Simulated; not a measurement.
Input:

Input:
```yaml
crystal:
  periodic: [false, false, false]
  atoms:
    - {symbol: K, position_ang: [-0.00000000, -0.00000000, -2.65869666]}
    - {symbol: I, position_ang: [0.00000000, 0.00000000, 0.95311767]}
basis:
  gaussian:
    orbitals: def2-TZVPD
hamiltonian:
  xc: {name: PBE-QIDH}
total_charge: 1
magnetization: {spin_polarized: true, initial_magnetization: 1}
correlation: {electrons: outside_noble_gas}
```

Task: Which total energy does the run end on?

Result: -896.84919 Eh (PBE-QIDH/def2-TZVPD). The basis has 95 functions.
